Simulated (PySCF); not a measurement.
What does the PBE0-D3(BJ)/def2-SVP structure of `C=C1[SiH2]SBS1` look like in three dimensions?

Z-matrix in Å and degrees, rows numbered from 1:
```
C 
C   1  1.3403
Si  2  1.8842  1  124.13
S   3  2.1594  2  102.99  1  -174.27
B   4  1.7990  3   95.74  2    -4.58
S   2  1.7752  1  120.81  3   179.49
H   1  1.0951  2  122.18  3  -179.34
H   1  1.0946  2  121.04  3     0.62
H   3  1.4919  2  111.94  1    67.50
H   3  1.4912  2  112.02  1   -54.99
H   5  1.2029  4  118.98  3  -177.78
```

S4 (sulfur bonded to B and Si) is bent (angle 95.7°). S6 (sulfur bonded to B and C) is bent (angle 101.9°). Si3 (SiH2 silicon) is distorted tetrahedral (angles from 103.0° to 112.0°). B5 (three-coordinate boron) is planar (angles 124.0°, 119.0° and 117.0°, sum 360.0°, 0.00 Å off the plane of its three neighbours).

Theory: PBE0-D3(BJ)/def2-SVP geometry optimisation, gas phase in PySCF 2.14.0.

Point group: near Cs, missed by 0.22 Å at most; the miss may be what the optimiser left on a soft mode. No frequency check.

Cost: the PBE0-D3(BJ)/def2-SVP geometry optimisation behind this (11 atoms in its input) took 37 s (wall time) on one thread of Arm Neoverse V1, with a peak memory of 0.51 GiB. The host was shared, so the time is rough.
